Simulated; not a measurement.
Reaction (redistribution): `C=C[Si](O)([SiH3])[SiH3]` + `N[SiH](O)[SiH2][SiH3]` → `C=C[Si](N)([SiH3])[SiH3]` + `O[SiH](O)[SiH2][SiH3]`

Computed with an electronic-structure code on PBE0-D4/def2-TZVP structures; ΔE is electronic, products minus reactants. CBS: MP2 limit from def2 TZ/QZ plus the TZ coupled-cluster correction, frozen cores. DFT in def2-TZVPP. B3LYP here is the variant with VWN-RPA as its local correlation; programs differ in this. Each species was taken in one conformer, which may not be the lowest.

`C=C[Si](O)([SiH3])[SiH3]`:

Cartesian coordinates in Å:
```
C -1.701 -0.726 -1.917
C -0.613 -0.103 -1.470
Si -0.092 -0.125 0.317
O -1.085 -1.114 1.206
Si -0.292 2.022 1.234
Si 2.147 -0.842 0.412
H -1.991 -0.708 -2.964
H -2.355 -1.276 -1.246
H 0.003 0.444 -2.185
H -0.987 -2.059 1.078
H -1.709 2.476 1.229
H 0.512 2.965 0.408
H 0.227 2.061 2.628
H 2.974 -0.060 -0.549
H 2.719 -0.671 1.775
H 2.243 -2.284 0.044
```

`N[SiH](O)[SiH2][SiH3]`:

Z-matrix (Å, degrees):
```
Si
O 1 1.652
Si 1 2.341 2 102.3
N 1 1.711 2 112.7 3 -124.0
H 1 1.491 2 111.4 3 119.8
H 2 0.960 1 116.5 3 172.7
Si 3 2.337 1 111.2 2 44.5
H 3 1.493 1 109.7 2 -76.6
H 3 1.492 1 109.4 2 165.9
H 4 1.006 1 123.4 2 74.3
H 4 1.005 1 121.3 2 -126.3
H 7 1.486 3 110.1 1 -64.7
H 7 1.489 3 109.8 1 54.9
H 7 1.489 3 111.4 1 174.7
```

`C=C[Si](N)([SiH3])[SiH3]`:

Cartesian coordinates in Å:
```
C -2.534 -0.824 0.027
C -1.579 -0.028 0.500
Si 0.181 -0.063 -0.126
N 0.469 -1.211 -1.378
Si 1.592 -0.578 1.673
Si 0.711 2.065 -0.953
H -3.554 -0.796 0.399
H -2.329 -1.544 -0.762
H -1.837 0.676 1.291
H 0.167 -1.045 -2.323
H 0.553 -2.194 -1.181
H 1.223 0.238 2.863
H 3.018 -0.312 1.343
H 1.458 -2.017 2.041
H 2.175 2.214 -1.174
H 0.016 2.307 -2.250
H 0.271 3.114 0.009
```

`O[SiH](O)[SiH2][SiH3]`:

```xyz
13

O     0.154   -0.047    2.925
Si   -0.506   -0.199    1.424
O    -1.439    1.092    1.002
Si    1.089   -0.310   -0.288
Si    0.059   -0.079   -2.374
H     0.821    0.632    3.047
H    -1.333   -1.428    1.542
H    -2.224    1.266    1.525
H     2.094    0.778   -0.102
H     1.812   -1.612   -0.212
H    -0.531    1.279   -2.498
H    -1.026   -1.088   -2.510
H     1.032   -0.284   -3.481
```

Is it downhill or uphill in electronic energy at CCSD(T)/CBS, and by how much? (Estimate.)

The calculation gave: Downhill: ΔE = -6.1 kJ/mol.

What do these levels give: B3LYP-D4, PBE, PBE0, B3LYP, MP2/def2-TZVPP, CCSD/def2-TZVPP? (An estimate is asked.)

The calculation gave: B3LYP-D4 -5.7, PBE -4.5, PBE0 -5.2, B3LYP -4.0, MP2/def2-TZVPP -8.0, CCSD/def2-TZVPP -6.5 kJ/mol.

Largest T1 diagnostic among the species: 0.013.

Wall times of runs on species here (13 to 17 atoms): PBE0-D4/def2-TZVPP single point (4 runs), 1.8 to 5 s each on 2 to 4 threads, plus one NVIDIA H100 GPU for 3 of the runs; B3LYP-D4/def2-TZVPP single point (4 runs), 2.3 to 8 s each on 2 to 4 threads, plus one NVIDIA H100 GPU for 3 of the runs; CCSD(T)/def2-TZVPP single point (4 runs), 8.5 s to 5.5 min each on 2 to 4 threads, plus one NVIDIA H100 GPU for 3 of the runs; PBE0-D4/def2-TZVP relaxation (4 runs), 28 to 93 s each on 2 to 4 threads, plus one NVIDIA H100 GPU for 3 of the runs; PBE0-D4/def2-TZVP vibrational analysis, 2.3 min on one NVIDIA H100 GPU, with 2 threads. They ran on AMD EPYC 7R13 or Arm Neoverse V1 (where recorded). Some hosts and some GPUs were shared, so the times are rough. The program was a development build.
